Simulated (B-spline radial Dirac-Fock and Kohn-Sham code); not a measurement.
## X-ray scattering factor of Bk¹⁵⁺

System: Bk¹⁵⁺, [Xe] 4f14 5d10 5f2 6s2.

Input of the calculation (task.json; shells as n, l, electrons):

```json
{"items": [{
  "Z": 97,
  "q": 15,
  "cfg": [[1, 0, 2], [2, 0, 2], [2, 1, 6], [3, 0, 2], [3, 1, 6], [3, 2, 10], [4, 0, 2], [4, 1, 6], [4, 2, 10], [4, 3, 14], [5, 0, 2], [5, 1, 6], [5, 2, 10], [5, 3, 2], [6, 0, 2]],
  "A": 247,
  "rrms": 5.8153,
  "do": ["scatter"],
  "s": [0.0, 0.05, 0.1, 0.15, 0.2, 0.25, 0.3, 0.35, 0.4, 0.45, 0.5, 0.6, 0.7, 0.8, 0.9, 1.0, 1.1, 1.2, 1.4, 1.6, 1.8, 2.0, 2.5, 3.0, 3.5, 4.0, 5.0, 6.0],
  "pz": [0, 0.1, 0.2, 0.3, 0.4, 0.5, 0.6, 0.8, 1.0, 1.2, 1.4, 1.6, 1.8, 2.0, 2.5, 3.0, 4.0, 5.0, 7.0, 10.0, 15.0, 20.0, 30.0, 40.0, 60.0, 100.0],
  "hv_scatter": [2000, 5000, 8047.8, 10000, 17479.3, 30000, 50000, 200000]
}]}
```

Command: `python xray_run.py task.json out`

Model: configuration-average Dirac-Fock orbitals. Program: a radial atomic solver. f₀ is the Fourier transform of the spherical electron density, S the Waller-Hartree incoherent function, and s = sin θ/λ.

| s (Å⁻¹) | f₀ | S |
| --- | --- | --- |
| 0 | 82.000 | 0.000 |
| 0.05 | 81.649 | 0.342 |
| 0.1 | 80.618 | 1.313 |
| 0.15 | 78.966 | 2.771 |
| 0.2 | 76.784 | 4.536 |
| 0.25 | 74.188 | 6.435 |
| 0.3 | 71.297 | 8.349 |
| 0.35 | 68.232 | 10.219 |
| 0.4 | 65.100 | 12.033 |
| 0.45 | 61.992 | 13.802 |
| 0.5 | 58.977 | 15.540 |
| 0.6 | 53.400 | 18.943 |
| 0.7 | 48.549 | 22.204 |
| 0.8 | 44.410 | 25.281 |
| 0.9 | 40.880 | 28.183 |
| 1 | 37.829 | 30.918 |
| 1.1 | 35.141 | 33.465 |
| 1.2 | 32.725 | 35.798 |
| 1.4 | 28.481 | 39.806 |
| 1.6 | 24.849 | 43.130 |
| 1.8 | 21.787 | 46.035 |
| 2 | 19.298 | 48.677 |
| 2.5 | 15.251 | 54.505 |
| 3 | 13.033 | 59.330 |
| 3.5 | 11.342 | 63.070 |
| 4 | 9.745 | 65.881 |
| 5 | 7.105 | 69.809 |
| 6 | 5.574 | 72.523 |

f₀ starts at the number of electrons, 82, and has fallen to half at s ≈ 0.90 Å⁻¹. The sum of ⟨r²⟩ over the electrons is 19.14 bohr².
